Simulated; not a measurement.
Problem. The table gives one normalised radial function P(r) = r R(r) of Fr33+ in [Kr] 4d10 4f8 (r in bohr). Calculated with a radial shooting solver on a logarithmic mesh with Libxc functionals: scalar-relativistic Kohn-Sham, PBEsol, spin-polarised, spherical densities, finite nucleus; open shells are filled with parallel spins first (spin-orbit coupling, left out, can overturn this in heavy ions); Fermi nuclear charge, rms radius 5.6951 fm.

r         P
0.001351   0.0000
0.001936   0.0000
0.002797   0.0000
0.004009   0.0000
0.005793   0.0000
0.008303   0.0002
0.012      0.0006
0.0172     0.0021
0.02465    0.0075
0.03561    0.0254
0.05104    0.0778
0.07375    0.2187
0.1057     0.5199
0.1527     1.0355
0.2189     1.5853
0.3138     1.7769
0.4533     1.3208
0.6498     0.5728
0.9388     0.1087

Which n and l does it have? It may be an empty orbital.

Solution. n = 4, l = 3: the number of nodes gives n - l - 1 = 0, the rise at small r (about r^(l+1), flatter next to the nucleus through relativity) gives l, and the extent must fit the shell. The curve is that of 4f down; the table hardly tells the two spins apart. 4f down: eigenvalue -1282.7 eV, 0 radial nodes, <r> = 0.352 bohr, 90 % of the charge inside 0.533 bohr.

Time and hardware: the calculation behind this needed 0.22 s of wall time on one thread (processor not recorded).
